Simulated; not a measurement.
Task: These are the eigenvalues of the occupied orbitals of an atom or ion with whole-number occupations (hartree). Calculated with a radial shooting solver on a logarithmic mesh with Libxc functionals: scalar-relativistic Kohn-Sham, SCAN, spin-unpolarised, spherical densities, finite nucleus; meta-GGA in the generalised Kohn-Sham scheme; Fermi nuclear charge, rms radius of each element as measured or else 0.836 A^(1/3) + 0.57 fm.

orbital  eigenvalue
1s        -4500.303
2s        -854.3882
2p        -705.6941
3s        -222.0372
3p        -180.8060
3d        -146.0097
4s        -61.73900
4p        -48.22567
4d        -34.94120
4f        -21.06839
5s        -18.08348
5p        -13.83335
5d         -9.37332
6s         -6.72825
6p         -5.43939
5f         -5.15197

Which element is it, and in what charge state? The configuration may be excited.

Result: Z = 94, plutonium, charge +10: Pu10+ in [Hg] 5f2 6p2. The list shows which subshells hold electrons but not how many an open one holds; the 1s level, -4500.3 hartree, gives Z - s = 94.9 by -(Z - s)^2/2, which with screening and relativity narrows Z to a few neighbours, and the depths of the outer levels then fix element, charge and occupations together.

The run behind this took 0.15 s on one thread (processor not recorded).
